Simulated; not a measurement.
Reaction (ligand exchange at a B–C bond): `BCN=C` + `CC(O)[SeH]` → `B[Se]C(C)O` + `C=NC`

Gas-phase electronic energies from the program, PBE0-D4/def2-TZVP geometries. CCSD(T)/CBS adds triple-zeta CCSD(T) − MP2 to the extrapolated MP2 energy (def2 sets, frozen cores). Functionals use def2-TZVPP. For Se outer-core shells are correlated without core-valence functions, which leaves a few kJ/mol of doubt a bond. Scalar relativity is left out up to krypton. One conformer a species, not always the lowest.

CCSD(T)/CBS gives -26.9 kcal/mol.

Task: Another level gave -25.0 kcal/mol. Which?
A. B2PLYP/def2-TZVPP
B. r2SCAN/def2-TZVPP
C. ωB97M-V/def2-TZVPP
D. HF/def2-TZVPP

Result: C. ωB97M-V -25.0, r2SCAN -27.7, B2PLYP -26.7, HF/def2-TZVPP -22.9 kcal/mol.

Largest T1 diagnostic among the species: 0.013.

In def2-TZVPP, CCSD(T) changes the Hartree–Fock value by −4.0 kcal/mol (the triples alone add −1.1 kcal/mol) and MP2 changes it by −4.8 kcal/mol. From PBE to PBE0 (25 % exact exchange), in def2-TZVPP and without D4, ΔE moves by +1.2 kcal/mol.

CCSD(T)/CBS has its own doubt, a few kJ/mol and more with outer-core shells, so smaller differences from it don't rank the levels.

Wall times of runs on species here (8 to 12 atoms): PBE0-D4/def2-TZVPP single point (4 runs), 1.8 to 3.7 s each; CCSD(T)/def2-TZVPP single point (4 runs), 21 s to 5.7 min each. They ran on 2 to 4 threads of Arm Neoverse V1 or Arm Neoverse V2 (where recorded). Some hosts were shared with other jobs. The program was a development build.
